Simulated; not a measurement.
Trial structure: C2H3FSi2, drawn as F[C][Si]1=[SiH]C1.

```xyz
8

F      3.2160     0.0911    -0.3798
C     -0.7787    -0.8557     0.0515
Si    -1.3151     0.8606    -0.2062
Si     0.6451     0.2407     0.3086
C      2.4477     0.5686     0.6643
H     -1.1693    -1.3249     0.9777
H     -0.7273    -1.4627    -0.8756
H     -2.3183     1.8823    -0.5405
```
Charge 0, spin multiplicity 1.

Question: Where does a relaxation with PBE0/def2-TZVP, restricted as run take it?

Answer: After 44 energy evaluations the energy has fallen by 116.7 kcal/mol and it rearranges, SMILES FC1=[Si]2C[Si@H]12. Against the intended bonding: Newly counted as bonds: Si3–C5 (3.87 → 1.76 Å). The end point (C1): minimum.

Final geometry:
```xyz
8

F      2.4442     1.2803    -0.2685
C     -0.7660    -0.9398     0.1811
Si    -0.3289     0.6615    -0.5870
Si     0.8385    -0.5672     1.2750
C      1.3535     0.5494    -0.0821
H     -1.6934    -1.0192     0.7478
H     -0.6293    -1.8089    -0.4588
H     -1.2187     1.8439    -0.8075
```

Another start of this set ends 47.9 kcal/mol lower at this level (F[SiH2]C1=[Si]=C1; Cs). Bonds are judged by distance (1.2 times the sum of covalent radii, 1.32 for bridging hydrogen, 1.5 where pieces are held stiffly; atoms across a flat four-ring of two O, N, S or halogen bridges, and doubly bridged s-block atoms, are not joined).
